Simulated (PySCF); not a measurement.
## Telling isomers of C5H10ClNSi2 apart by NMR

[PySCF: σ from GIAO-PBE0/pcSseg-1; geometry from GFN2-xTB; one conformer; fast rotation and ring inversion assumed for equivalent nuclei; gas phase; non-relativistic Hamiltonian]

Chemical shifts δ = σref − σ; TMS for 1H, 13C, all at this level. Where no couplings were computed, multiplicities follow the n + 1 count of equivalent neighbours, and m marks all less simple cases (inequivalent or close neighbours, rings, F or P nearby). Shifts are as computed. Against solution values, carbons near 30 ppm lie about +3 ppm off and those near 130 ppm about +5 ppm; carbons on Cl a further +6 ppm. Of 1309 compounds with measured shifts, 239 miss one by over three times the rms of a fit or turn the order of signals round; such compounds aren't used in these exercises. Carbons bonded to Cl come out too deshielded.

(1) Tabulate the signals of `C=C[C@@]([SiH3])(C#N)[C@@H]([SiH3])Cl`, `N#C[Si@@H]1CC[C@@H](Cl)[SiH2]C1`, `N#C[C@@H]1[C@@H]([SiH2][SiH3])C[C@@H]1Cl` and their relative energies.

(2) What is the quickest way to tell C=C[C@@]([SiH3])(C#N)[C@@H]([SiH3])Cl from N#C[Si@@H]1CC[C@@H](Cl)[SiH2]C1?

(3) What is the quickest way to tell C=C[C@@]([SiH3])(C#N)[C@@H]([SiH3])Cl from N#C[C@@H]1[C@@H]([SiH2][SiH3])C[C@@H]1Cl?

(4) What is the quickest way to tell N#C[Si@@H]1CC[C@@H](Cl)[SiH2]C1 from N#C[C@@H]1[C@@H]([SiH2][SiH3])C[C@@H]1Cl?

## Answers

(1) 
```json
{"SMILES": "C=C[C@@]([SiH3])(C#N)[C@@H]([SiH3])Cl", "carbon types": "2×C 2×CH 1×CH2", "δC": "138.2, 125.8, 124.3, 53.0, 33.4", "δH": "6.29 (m, 1H), 6.04 (m, 1H), 5.74 (m, 1H), 4.23 (s, 3H), 4.06 (m, 3H), 3.98 (m, 1H)", "E rel. (kcal/mol)": "59.3"}
{"SMILES": "N#C[Si@@H]1CC[C@@H](Cl)[SiH2]C1", "carbon types": "1×C 1×CH 3×CH2", "δC": "125.9, 49.8, 31.6, 9.1, -12.1", "δH": "4.79 (m, 1H), 4.71 (m, 1H), 4.45 (m, 1H), 3.78 (m, 1H), 2.54 (m, 1H), 2.29 (m, 1H), 1.66 (m, 1H), 0.86 (m, 1H), 0.41 (m, 1H), 0.05 (m, 1H)", "E rel. (kcal/mol)": "0.0"}
{"SMILES": "N#C[C@@H]1[C@@H]([SiH2][SiH3])C[C@@H]1Cl", "carbon types": "1×C 3×CH 1×CH2", "δC": "123.5, 55.3, 37.6, 36.7, 17.9", "δH": "4.41 (m, 1H), 4.04 (m, 1H), 3.85 (m, 1H), 3.46 (m, 3H), 2.95 (m, 1H), 2.80 (m, 1H), 2.29 (m, 1H), 1.98 (m, 1H)", "E rel. (kcal/mol)": "50.3"}
```

Energies are electronic energies at PBE0/pcSseg-1 on these geometries, without zero-point or thermal terms, each for the one conformer computed, which needn't be the lowest.

(2) Both give the same number of carbon signals, but DEPT or the intensities differ. The first has an alkene CH at 138.2 ppm, the second an sp3 CH2 in a ring at 31.6 ppm. Their most deshielded carbons lie at 138.2 and 125.9 ppm. In the proton spectra the most deshielded non-exchanging signals are 6.29 (m, 1H) and 4.79 (m, 1H).

(3) Both give the same number of carbon signals, but DEPT or the intensities differ. The first has an alkene CH at 138.2 ppm, the second an sp3 CH2 in a ring at 36.7 ppm. Their most deshielded carbons lie at 138.2 and 123.5 ppm. In the proton spectra the most deshielded non-exchanging signals are 6.29 (m, 1H) and 4.41 (m, 1H).

(4) Both give the same number of carbon signals, but DEPT or the intensities differ. The first has an sp3 CH2 bonded to 2 Si at -12.1 ppm, the second an sp3 CH bonded to Si at 17.9 ppm. Their most deshielded carbons lie at 125.9 and 123.5 ppm.

Timing: 3 timed runs behind this (PBE0/pcSseg-1 NMR shielding; inputs of 19 atoms) took 57 s to 1.9 min of wall time each, on one thread of Arm Neoverse N1 or Arm Neoverse V1. The hosts were shared with other jobs.
